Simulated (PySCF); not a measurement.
## ThH₂, broken-symmetry Ms = 0: molecular constants

All numbers come from UPBE0 in PySCF with Th Stuttgart RSC 1997 with ECP60, H def2-TZVP; scalar-relativistic core potentials, no spin–orbit coupling; density-fitted integrals.

The structure is a minimum.

```
Point group                                                                   : C2v
Bond lengths                                                                  : Th–H 2.027 Å (×2)
Bond angles                                                                   : H–Th–H 121.4°
Entropy at 298.15 K and 1 bar                                                 : 241.2 J/(mol K)
Dipole moment                                                                 : 1.59 D
Zero-point energy                                                             : 21.5 kJ/mol
Rotational symmetry number                                                    : 2
Spin squared ⟨S²⟩                                                             : 0.734
Lowest empty level (β)                                                        : -1.87 eV
Principal quadrupole moments (Buckingham, traceless) about the centre of mass : -2.39, 0.16, 2.22 D Å
Heat capacity Cp at 298.15 K                                                  : 38.5 J/(mol K)
Principal polarisabilities                                                    : 90.9, 130.1, 140.5 bohr³
Enthalpy at 298.15 K above 0 K                                                : 10.43 kJ/mol
Rotational constants                                                          : 8.575, 2.675, 2.039 cm⁻¹
Highest occupied level (β)                                                    : -4.61 eV
```

Harmonic modes (masses in u: Th 232.038, H 1.008):
```csv
ω (cm⁻¹),IR (km/mol),μ (u)
557,11.7,1.01
1511,637,1.01
1534,138,1.01
```

Charges (e):
```
atom  Mulliken  Löwdin  polar tensor  spin (Mulliken)  Mayer order to Th1
 Th1      0.31    0.27          0.61             0.00                   –
H2,3     -0.15   -0.14         -0.30             0.00                0.97
```

Mulliken populations on Th1 (electrons outside its core potential): s 5.27, p 12.16, d 12.04, f 0.22.

The determinant is spin-contaminated (⟨S²⟩ = 0.73, pure value 0.00). The spin densities have lower symmetry than the nuclear frame, so modes carry no symmetry labels. This need not be the most stable arrangement of these atoms. With an element this heavy the missing spin–orbit coupling can shift these numbers.

The final relaxation and frequency run took 79 s on 2 threads of a shared AMD EPYC 7R43 64-Core (Zen 3) host, with 99 basis functions and 9 gradients; the process peaked at 1.5 GiB. Launch command: `OMP_NUM_THREADS=2 python axn.py task.json out`.
